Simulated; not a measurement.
Al(PH3)Et3 (C₆H₁₈AlP). Charge 0, multiplicity 1. Geometry r2SCAN-D4/def2-SVP; atoms count from 1.

```xyz
26

Al    0.3354    0.3759    0.0961
P    -1.3565   -1.5242   -0.3919
H    -2.3454   -1.8496    0.5747
H    -0.8854   -2.8432   -0.6300
H    -2.2184   -1.4265   -1.5170
C     1.7614   -0.2143   -1.1600
C     1.3698   -0.2788   -2.6420
H     2.1663   -1.1928   -0.8341
H     2.6144    0.4848   -1.0406
H     2.2035   -0.5801   -3.3017
H     0.5533   -1.0031   -2.8234
H     1.0054    0.6952   -3.0111
C     0.5799    0.0154    2.0380
C     1.1325   -1.3682    2.4035
H    -0.3729    0.1947    2.5744
H     1.2634    0.7948    2.4331
H     1.2809   -1.5067    3.4897
H     0.4590   -2.1827    2.0761
H     2.1058   -1.5602    1.9204
C    -0.8213    1.9034   -0.4406
C    -2.1266    2.0705    0.3480
H    -1.0409    1.8445   -1.5250
H    -0.2147    2.8267   -0.3374
H    -2.7169    2.9504    0.0344
H    -2.7927    1.1941    0.2366
H    -1.9393    2.1798    1.4300
```

Estimate the Mulliken populations from the PBE0/def2-TZVP orbitals of the program.


```csv
atom,charge (e)
Al1,0.45
P2,-0.18
H3,0.12
H4,0.12
H5,0.12
C6,-0.40
C7,-0.38
H8,0.11
H9,0.11
H10,0.12
H11,0.09
H12,0.13
C13,-0.40
C14,-0.38
H15,0.11
H16,0.11
H17,0.12
H18,0.09
H19,0.13
C20,-0.40
C21,-0.38
H22,0.11
H23,0.11
H24,0.12
H25,0.09
H26,0.13
```
Mulliken values and Mayer orders depend strongly on the basis.

And the Mayer bond orders between bonded heavy atoms (over 0.3)?

Al1–P2 0.37 (2.59 Å); Al1–C6 0.95 (1.99 Å); Al1–C13 0.95 (1.99 Å); Al1–C20 0.95 (1.99 Å); C6–C7 0.99 (1.53 Å); C13–C14 0.99 (1.53 Å); C20–C21 0.99 (1.53 Å).
